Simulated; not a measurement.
Reactions of H$_{4}$SeSiTe (`[SeH][SiH2][TeH]`).

Program: an electronic-structure code. Geometries: PBE0-D4/def2-TZVP. ΔE: electronic, gas phase. CCSD(T)/CBS is the MP2 limit (def2-TZVPP, def2-QZVPP) plus CCSD(T) − MP2 in def2-TZVPP, frozen cores. This one scheme is used for every species. DFT in def2-TZVPP. Elements past krypton have def2 core potentials. For I, Se, Te outer-core shells are correlated without core-valence functions, which leaves a few kJ/mol of doubt a bond. Scalar relativity is left out up to krypton. One conformer a species, not always the lowest.

```
                                                                      reaction  PBE-D4 (kJ/mol)
                           `[SeH][SiH2][TeH]` + CH₃SH → `SC[SiH2][SeH]` + H₂Te               69
                     `[SeH][SiH2][TeH]` + `OCF` → `OC(F)[TeH]` + `[SiH3][SeH]`              101
                  `[SeH][SiH2][TeH]` + `N[SiH3]` → `[SiH3]N[SiH2][SeH]` + H₂Te                4
                          `[SeH][SiH2][TeH]` + `CCl` → `ClC[SiH2][TeH]` + H₂Se               67
  `[SeH][SiH2][TeH]` + `[OH][AlH][OH]` → `[OH][Al]([OH])[SeH]` + `[SiH3][TeH]`              -46
                              `[SeH][SiH2][TeH]` + NH₃ → `N[SiH2][SeH]` + H₂Te               15
                     `[SeH][SiH2][TeH]` + `OCCO` → `OC[SiH2][SeH]` + `OC[TeH]`               92
                     `[SeH][SiH2][TeH]` + `CCCI` → `CC[SiH2][SeH]` + `[TeH]CI`               76
`[SeH][SiH2][TeH]` + `N=[CH][AlH][NH2]` → `[NH2][AlH][SiH2][TeH]` + `N=C[SeH]`               39
                              `[SeH][SiH2][TeH]` + H₂O → `O[SiH2][SeH]` + H₂Te              -22
```

Q: Give the CCSD(T)/CBS values in the same order. (Estimate.)

A: The calculation gave: 67, 108, -3, 67, -50, 11, 97, 75, 64, -28 kJ/mol.

Largest T1 diagnostic: 0.012, for `[OH][AlH][OH]`.

Wall times of runs on species here (3 to 12 atoms): PBE-D4/def2-TZVPP single point (28 runs), 0.25 to 3 s each; MP2/def2-QZVPP single point (19 runs), 4.3 to 27 s each; PBE0-D4/def2-TZVP relaxation (28 runs), 0.8 to 92 s each; PBE0-D4/def2-TZVP vibrational analysis (22 runs), 0.8 s to 4.2 min each. They ran on 2 to 4 threads of various AMD EPYC, Arm Neoverse and Intel Xeon processors (where recorded). Some hosts were shared, and the program was a development build.
